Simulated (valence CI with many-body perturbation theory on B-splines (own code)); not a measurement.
**Rn⁵²⁺: magnetic and hyperfine properties of the levels**

Computed by relativistic CI+MBPT: six valence electrons over a frozen Dirac-Fock core [Ar] 3d10, radial functions for each j: 9 s, 9 p, 8 d, 6 f, 3 g, 1 h, with the one-electron correlation potential Σ1, the two-electron term Σ2, the three-electron term Σ3, Breit, model QED; selected CI, second order for the rest, scaled by the run's own slope (own B-spline code, finite nucleus).

No measured spectrum was set against this ion. As an estimate, large intervals hold to a few tenths of a per cent, small ones and those within an open d or f shell to about a per cent. Among the levels kept, up to 570 cm⁻¹ of a level comes from second order outside the variational space, and about a tenth of that is noise between levels of different J, which matters for small intervals.

A/g_I is the dipole constant over the nuclear g factor μ/I (μ in nuclear magnetons, uniformly magnetised nucleus), B/Q the quadrupole constant per barn. Both hold the static response of the core; the bare values leave it out. Large factors of s and p1/2 electrons are usually good to 5 to 10 %; those of open d and f shells near neutrality can be off by tens of per cent, and small factors of p3/2, d and f electrons come from cancelling terms and can be off by a factor of two or in sign, in half-filled shells by more. B is blank for J = 1/2, where it vanishes, and for nearly pure S terms. Energies count from the lowest level. Levels with J = 0 are left out.

Levels are named by their leading jj configuration (3d3/2^4 stands for four electrons in 3d with j = 3/2), which in mixed levels can hold well under half, so a name can repeat and another be missing. Letters in brackets count levels of one name in rising energy.

| Level | E (eV) | g | A/g_I (MHz) | A/g_I bare | B/Q (MHz/b) | B/Q bare |
| --- | --- | --- | --- | --- | --- | --- |
| (4s^2 4p1/2^2 4p3/2^2) J=2 | 0.00 | 1.335 | 103000 | 98900 | 15200 | 14800 |
| (4s^2 4p1/2^2 4p3/2 4d3/2) J=2 | 197.07 | 1.047 | 78300 | 76500 | -3250 | -3120 |
| (4s^2 4p1/2^2 4p3/2 4d3/2) J=1 | 201.54 | 1.112 | 71200 | 69700 | -96400 | -94100 |
| (4s^2 4p1/2^2 4p3/2 4d3/2) J=3 | 202.11 | 1.093 | 76300 | 74600 | 230000 | 225000 |
| (4s^2 4p1/2 4p3/2^3) J=1 | 209.51 | 1.495 | -165000 | -162000 | -108000 | -105000 |
| (4s^2 4p1/2 4p3/2^3) J=2 | 214.93 | 1.151 | 373000 | 362000 | -231000 | -225000 |
| (4s^2 4p1/2^2 4p3/2 4d5/2) J=4 | 243.37 | 1.255 | 50100 | 49000 | 235000 | 229000 |
| (4s^2 4p1/2^2 4p3/2 4d5/2) J=2 | 247.77 | 1.242 | 40500 | 40200 | -140000 | -136000 |
| (4s^2 4p1/2^2 4p3/2 4d5/2) J=3 | 260.89 | 1.204 | 44800 | 44000 | -4080 | -3530 |
| (4s^2 4p1/2^2 4p3/2 4d5/2) J=1 | 265.75 | 1.054 | -45300 | -41600 | 29400 | 28700 |
| (4s 4p1/2^2 4p3/2^3) J=2 | 345.72 | 1.481 | 882000 | 857000 | -210000 | -204000 |
| (4s 4p1/2^2 4p3/2^3) J=1 | 361.14 | 1.176 | -646000 | -628000 | -81000 | -78700 |
| (4s^2 4p1/2^2 4d3/2^2) J=2 | 397.95 | 0.763 | 52000 | 52300 | 1640 | 1600 |
| (4s^2 4p1/2 4p3/2^2 4d3/2) J=2 [a] | 400.95 | 1.033 | 199000 | 194000 | -110000 | -107000 |
| (4s^2 4p1/2 4p3/2^2 4d3/2) J=1 [a] | 401.01 | 1.002 | 168000 | 164000 | -29000 | -28400 |
| (4s^2 4p1/2 4p3/2^2 4d3/2) J=3 [a] | 405.76 | 1.077 | 194000 | 189000 | -988 | -729 |
| (4s^2 4p1/2 4p3/2^2 4d3/2) J=4 | 410.60 | 1.049 | 219000 | 213000 | 36700 | 36400 |
| (4s^2 4p1/2 4p3/2^2 4d3/2) J=2 [b] | 417.62 | 0.811 | 303000 | 296000 | 122000 | 120000 |
| (4s^2 4p1/2 4p3/2^2 4d3/2) J=3 [b] | 428.15 | 1.187 | 16100 | 15800 | 26400 | 25900 |
| (4s^2 4p1/2 4p3/2^2 4d3/2) J=2 [c] | 429.72 | 1.260 | 133000 | 129000 | 108 | -270 |
| (4s^2 4p1/2 4p3/2^2 4d3/2) J=1 [b] | 431.38 | 1.526 | 261000 | 252000 | 16600 | 16200 |
| (4s^2 4p1/2 4p3/2^2 4d3/2) J=1 [c] | 440.40 | 0.864 | -241000 | -232000 | 11300 | 11400 |
| (4s^2 4p1/2 4p3/2^2 4d5/2) J=3 [a] | 445.34 | 1.305 | -85300 | -82800 | 27100 | 26700 |
| (4s^2 4p1/2 4p3/2^2 4d5/2) J=4 [a] | 445.57 | 1.301 | -47300 | -45900 | 73900 | 72400 |
| (4s^2 4p1/2^2 4d3/2 4d5/2) J=3 | 447.51 | 1.077 | 32100 | 32400 | 7020 | 6920 |
| (4s^2 4p1/2^2 4d3/2 4d5/2) J=4 | 451.21 | 1.046 | 35900 | 36000 | 78400 | 77100 |
| (4s^2 4p1/2^2 4d3/2 4d5/2) J=2 | 452.50 | 1.152 | 30600 | 30800 | -22000 | -21800 |
| (4s^2 4p1/2 4p3/2^2 4d5/2) J=4 [b] | 452.78 | 1.178 | 188000 | 183000 | 4990 | 5120 |
| (4s^2 4p1/2 4p3/2^2 4d5/2) J=5 | 454.75 | 1.193 | 169000 | 165000 | 44000 | 43400 |
| (4s^2 4p1/2 4p3/2^2 4d5/2) J=1 | 454.83 | 0.929 | 550000 | 537000 | 4420 | 4340 |
| (4s^2 4p1/2^2 4d3/2 4d5/2) J=1 | 455.46 | 1.519 | 12400 | 12500 | 10800 | 10700 |
| (4s^2 4p1/2 4p3/2^2 4d5/2) J=2 [a] | 464.50 | 1.283 | -158000 | -153000 | 196000 | 191000 |
| (4s^2 4p1/2 4p3/2^2 4d5/2) J=3 [b] | 468.61 | 1.118 | 218000 | 213000 | 233000 | 227000 |
| (4s^2 4p1/2^2 4p3/2 4f5/2) J=3 | 471.40 | 0.979 | 26400 | 26300 | -47300 | -46500 |

The run behind this took 13 min on one thread of Intel Xeon at 2.3 GHz. The host was shared with other jobs, which can slow a run.
